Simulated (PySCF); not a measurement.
Basis-set dependence of population analyses: `CC[BH2-][AsH3+]`

Species: C2H10AsB.
Atom-mapped SMILES: `[CH3:1][CH2:2][BH2-:3][AsH3+:4]` (hydrogens: H5, H6, H7 on C1; H8, H9 on C2; H10, H11 on B3; H12, H13, H14 on As4)

PBE0 throughout (PySCF), one geometry, spherical d and f functions. One conformer (not necessarily the lowest) at the PBE0-D3(BJ)/def2-SVP geometry, without solvent, vibrations or thermal averaging. The calculation is non-relativistic, for arsenic too. Atoms taken as equivalent share a column and are averaged. The first 7 of 8 kinds of atom are listed.

Mulliken charges (e):

```tsv
basis	functions	C1	C2	B3	As4	H5/H6/H7	H8/H9	H10/H11
STO-3G	43	-0.229	-0.226	-0.038	+0.424	+0.060	+0.052	-0.090
pcSseg-0	72	-0.642	-0.763	-0.139	-0.015	+0.214	+0.229	+0.082
6-31G	74	-0.497	-0.422	-0.068	+0.335	+0.151	+0.149	-0.041
6-31G*	94	-0.528	-0.416	-0.039	+0.026	+0.161	+0.155	-0.042
cc-pVDZ	119	-0.096	-0.099	-0.187	+0.222	+0.030	+0.027	-0.048
def2-SVP	124	-0.090	-0.137	-0.138	+0.220	+0.029	+0.037	-0.044
aug-cc-pVDZ	195	+0.373	+0.715	-1.654	-0.682	-0.171	-0.305	+0.722
def2-TZVP	201	-0.354	-0.249	-0.296	+0.101	+0.112	+0.102	-0.004
cc-pVTZ	273	-0.305	-0.224	-0.299	+0.321	+0.091	+0.086	+0.008
pcSseg-2	311	-0.082	-0.174	+0.132	+0.145	+0.022	+0.024	-0.089
```

IAO charges (e):

| basis | functions | C1 | C2 | B3 | As4 | H5/H6/H7 | H8/H9 | H10/H11 |
| --- | --- | --- | --- | --- | --- | --- | --- | --- |
| STO-3G | 43 | -0.387 | -0.372 | -0.387 | +0.727 | +0.117 | +0.118 | -0.023 |
| pcSseg-0 | 72 | -0.409 | -0.378 | -0.385 | +0.448 | +0.128 | +0.137 | +0.003 |
| 6-31G | 74 | -0.418 | -0.370 | -0.378 | +0.508 | +0.129 | +0.134 | +0.001 |
| 6-31G* | 94 | -0.396 | -0.363 | -0.367 | +0.531 | +0.123 | +0.129 | -0.005 |
| cc-pVDZ | 119 | -0.396 | -0.362 | -0.385 | +0.553 | +0.123 | +0.129 | -0.001 |
| def2-SVP | 124 | -0.386 | -0.359 | -0.382 | +0.564 | +0.120 | +0.127 | -0.004 |
| aug-cc-pVDZ | 195 | -0.408 | -0.372 | -0.386 | +0.550 | +0.127 | +0.133 | -0.001 |
| def2-TZVP | 201 | -0.410 | -0.375 | -0.390 | +0.564 | +0.128 | +0.134 | 0.000 |
| cc-pVTZ | 273 | -0.411 | -0.375 | -0.390 | +0.561 | +0.128 | +0.134 | 0.000 |
| pcSseg-2 | 311 | -0.410 | -0.375 | -0.388 | +0.561 | +0.128 | +0.134 | -0.001 |

Hirshfeld charges (e):

```json
{"basis": "STO-3G", "functions": "43", "C1": "-0.049", "C2": "-0.089", "B3": "-0.056", "As4": "+0.387", "H5/H6/H7": "+0.002", "H8/H9": "-0.003", "H10/H11": "-0.113"}
{"basis": "pcSseg-0", "functions": "72", "C1": "-0.110", "C2": "-0.132", "B3": "-0.069", "As4": "+0.380", "H5/H6/H7": "+0.022", "H8/H9": "+0.021", "H10/H11": "-0.095"}
{"basis": "6-31G", "functions": "74", "C1": "-0.104", "C2": "-0.123", "B3": "-0.068", "As4": "+0.343", "H5/H6/H7": "+0.025", "H8/H9": "+0.025", "H10/H11": "-0.086"}
{"basis": "6-31G*", "functions": "94", "C1": "-0.105", "C2": "-0.124", "B3": "-0.067", "As4": "+0.310", "H5/H6/H7": "+0.025", "H8/H9": "+0.026", "H10/H11": "-0.083"}
{"basis": "cc-pVDZ", "functions": "119", "C1": "-0.115", "C2": "-0.137", "B3": "-0.069", "As4": "+0.351", "H5/H6/H7": "+0.027", "H8/H9": "+0.027", "H10/H11": "-0.087"}
{"basis": "def2-SVP", "functions": "124", "C1": "-0.117", "C2": "-0.141", "B3": "-0.073", "As4": "+0.356", "H5/H6/H7": "+0.028", "H8/H9": "+0.028", "H10/H11": "-0.087"}
{"basis": "aug-cc-pVDZ", "functions": "195", "C1": "-0.131", "C2": "-0.154", "B3": "-0.068", "As4": "+0.344", "H5/H6/H7": "+0.031", "H8/H9": "+0.031", "H10/H11": "-0.081"}
{"basis": "def2-TZVP", "functions": "201", "C1": "-0.126", "C2": "-0.149", "B3": "-0.069", "As4": "+0.345", "H5/H6/H7": "+0.030", "H8/H9": "+0.030", "H10/H11": "-0.083"}
{"basis": "cc-pVTZ", "functions": "273", "C1": "-0.125", "C2": "-0.147", "B3": "-0.069", "As4": "+0.345", "H5/H6/H7": "+0.031", "H8/H9": "+0.030", "H10/H11": "-0.083"}
{"basis": "pcSseg-2", "functions": "311", "C1": "-0.131", "C2": "-0.153", "B3": "-0.068", "As4": "+0.343", "H5/H6/H7": "+0.032", "H8/H9": "+0.031", "H10/H11": "-0.081"}
```

ESP-fitted charges (e):

```csv
basis,functions,C1,C2,B3,As4,H5/H6/H7,H8/H9,H10/H11
STO-3G,43,-0.329,+0.020,-0.261,+0.448,+0.075,+0.009,-0.084
pcSseg-0,72,-0.315,+0.037,-0.047,+0.376,+0.070,+0.001,-0.134
6-31G,74,-0.275,+0.042,-0.023,+0.438,+0.059,-0.004,-0.144
6-31G*,94,-0.261,+0.045,+0.037,+0.319,+0.056,-0.009,-0.147
cc-pVDZ,119,-0.234,+0.104,-0.017,+0.359,+0.045,-0.024,-0.138
def2-SVP,124,-0.215,+0.090,-0.029,+0.377,+0.041,-0.022,-0.136
aug-cc-pVDZ,195,-0.260,+0.104,+0.084,+0.333,+0.050,-0.030,-0.166
def2-TZVP,201,-0.268,+0.120,+0.054,+0.345,+0.051,-0.032,-0.159
cc-pVTZ,273,-0.265,+0.112,+0.052,+0.345,+0.051,-0.029,-0.157
pcSseg-2,311,-0.265,+0.115,+0.063,+0.340,+0.051,-0.032,-0.161
```

Some averages cover members that differ in this geometry, most widely: H5/H6/H7, Mulliken in aug-cc-pVDZ -0.205 to -0.126; H8/H9, Mulliken in aug-cc-pVDZ -0.344 to -0.266; H10/H11, Mulliken in aug-cc-pVDZ +0.684 to +0.760; H8/H9, ESP-fitted in pcSseg-0 -0.024 to +0.026 e.

Question: Which scheme is steadiest as the basis changes?

Answer: Largest range over the bases for any column: Hirshfeld 0.08 e, IAO 0.28 e, ESP-fitted 0.35 e, Mulliken 1.79 e. Hirshfeld charges move least and Mulliken charges most, counted in e. Without the minimal STO-3G basis the ranges are Hirshfeld 0.07, IAO 0.12, ESP-fitted 0.13, Mulliken 1.79 e.

Question: How much do the charges still move between the two largest bases, cc-pVTZ and pcSseg-2?

Answer: At most, over all atoms: Mulliken 0.430 e, IAO 0.002 e, Hirshfeld 0.006 e, ESP-fitted 0.012 e.

Question: What do the same runs give for the total energy, the frontier levels and the dipole moment?

Answer: 
```json
{"basis": "STO-3G", "energy (Eh)": "-2316.0690", "HOMO (eV)": "-5.77", "LUMO (eV)": "5.13", "μ (D)": "5.23"}
{"basis": "pcSseg-0", "energy (Eh)": "-2339.7107", "HOMO (eV)": "-8.01", "LUMO (eV)": "0.33", "μ (D)": "3.95"}
{"basis": "6-31G", "energy (Eh)": "-2342.1075", "HOMO (eV)": "-7.71", "LUMO (eV)": "0.61", "μ (D)": "3.62"}
{"basis": "6-31G*", "energy (Eh)": "-2342.2112", "HOMO (eV)": "-7.73", "LUMO (eV)": "0.62", "μ (D)": "3.47"}
{"basis": "cc-pVDZ", "energy (Eh)": "-2342.4826", "HOMO (eV)": "-7.83", "LUMO (eV)": "0.35", "μ (D)": "3.47"}
{"basis": "def2-SVP", "energy (Eh)": "-2342.1592", "HOMO (eV)": "-7.88", "LUMO (eV)": "0.33", "μ (D)": "3.52"}
{"basis": "aug-cc-pVDZ", "energy (Eh)": "-2342.4898", "HOMO (eV)": "-7.92", "LUMO (eV)": "-0.59", "μ (D)": "3.36"}
{"basis": "def2-TZVP", "energy (Eh)": "-2342.5471", "HOMO (eV)": "-7.93", "LUMO (eV)": "0.15", "μ (D)": "3.37"}
{"basis": "cc-pVTZ", "energy (Eh)": "-2342.5880", "HOMO (eV)": "-7.93", "LUMO (eV)": "0.16", "μ (D)": "3.36"}
{"basis": "pcSseg-2", "energy (Eh)": "-2342.5918", "HOMO (eV)": "-7.95", "LUMO (eV)": "-0.15", "μ (D)": "3.37"}
```

The dipole is fixed by the density alone, so its range of 1.87 D shows that the density itself changes with the basis, not only its division among atoms.

Run times: 10 timed runs behind this (inputs of 14 atoms) took 3.9 to 90 s of wall time each (median 20 s), on one thread of Arm Neoverse N1 or Arm Neoverse V1. For example: PBE0/STO-3G NMR shielding, 3.9 s; PBE0/pcSseg-0 NMR shielding, 11 s; PBE0/def2-SVP NMR shielding, 19 s; PBE0/cc-pVDZ NMR shielding, 21 s; PBE0/aug-cc-pVDZ NMR shielding, 43 s; PBE0/pcSseg-2 NMR shielding, 90 s. The times give a sense of scale, and aren't a controlled comparison. The hosts were shared with other jobs, which can slow a run.
